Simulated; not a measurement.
Several starts with the same atoms were relaxed. HfH3. Multiplicity 2 throughout.

The numbers are results of r2SCAN/def2-TZVP with def2 ECPs, unrestricted, not measurements.

```tsv
	start	first stationary point	final structure	point group	ΔE (kcal/mol)
A	trigonal planar	first-order saddle (D3h; trigonal planar; against the end: another conformation or arrangement)	same bonds, slightly pyramidal	C3v	0.0
B	pyramidal, angles summing to 284°	minimum	same bonds, slightly pyramidal	C3v	0.0
C	T-shaped	first-order saddle (D3h; trigonal planar; against the end: another conformation or arrangement)	same bonds, slightly pyramidal	C3v	0.0
```

A symmetric start tends to keep its symmetry and may stop on a saddle point; such points were followed down their imaginary modes. The planar saddle lies only 0.06 kcal/mol above the shallow pyramid. ΔE is the electronic energy of the final structure above the lowest one found. Bonds are judged by distance (1.2 times the sum of covalent radii, 1.32 for bridging hydrogen, 1.5 where pieces are held stiffly; atoms across a flat four-ring of two O, N, S or halogen bridges, and doubly bridged s-block atoms, are not joined). These are local relaxations, not a global search.
Spin–orbit coupling is left out, which matters for heavy atoms. The multiplicity was held at 2; other spin states were not compared, and one may lie lower.
